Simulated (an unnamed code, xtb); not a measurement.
One start, two levels: C3H9OSi (intended: SMILES [CH2][Si](C)(C)O), torsions set: C3-Si2-C4-H11 = 180 deg, C3-Si2-O5-H14 = 60 deg.

```xyz
14

C     -1.9523     0.1866    -0.4286
Si    -0.2305     0.1653     0.2443
C      0.3642    -1.6478     0.4194
C      1.0037     1.1035    -0.8612
O     -0.1311     0.9455     1.6818
H     -2.7967     0.5612     0.1207
H     -2.1932    -0.1824    -1.4104
H     -0.2875    -2.2231     1.0708
H      1.3658    -1.6856     0.8370
H      0.3871    -2.1452    -0.5434
H      0.7021     2.1382    -0.9859
H      1.0657     0.6537    -1.8462
H      1.9965     1.0926    -0.4244
H      0.7057     1.0373     2.1259
```
Charge 0, spin multiplicity 2.

With GFN2-xTB as run in xtb 6.7.1 the first stationary point (minimum) lies 1.34 kcal/mol below the start; the intended bonds are there; point group Cs.

### Question
What does PBE0/def2-TZVP, unrestricted (unnamed code) give from the same start?

### Answer
The same connectivity: the first stationary point (minimum) lies 2.79 kcal/mol below the start; the intended bonds are there; point group Cs.
Bonds (Å): C1–Si2 1.840, C1–H6 1.086, C1–H7 1.086, Si2–C3 1.873, Si2–C4 1.873, Si2–O5 1.658, C3–H8 1.092, C3–H9 1.094, C3–H10 1.094, C4–H11 1.092, C4–H12 1.094, C4–H13 1.094, O5–H14 0.957; angles (°): Si2–C1–H6 122.3, Si2–C1–H7 123.0, H6–C1–H7 114.7, C1–Si2–C3 111.1, C1–Si2–C4 111.0, C1–Si2–O5 104.4, C3–Si2–C4 108.8, C3–Si2–O5 110.6, C4–Si2–O5 110.8, Si2–C3–H8 111.0, Si2–C3–H9 111.2, Si2–C3–H10 110.9, H8–C3–H9 108.2, H8–C3–H10 108.0 (the first ones only). GFN2-xTB: This xTB method has no spin polarisation; the multiplicity only sets the occupations.
PBE0: Another start of this set ends 0.65 kcal/mol lower at this level (same bonds; that end against this one: another conformation, C–Si–C–H torsions 13/57/59/61° against 57/58/59/60°; C1).
PBE0: <S²> = 0.75. Bonds are judged by distance (1.2 times the sum of covalent radii, 1.32 for bridging hydrogen, 1.5 where pieces are held stiffly; atoms across a flat four-ring of two O, N, S or halogen bridges, and doubly bridged s-block atoms, are not joined).
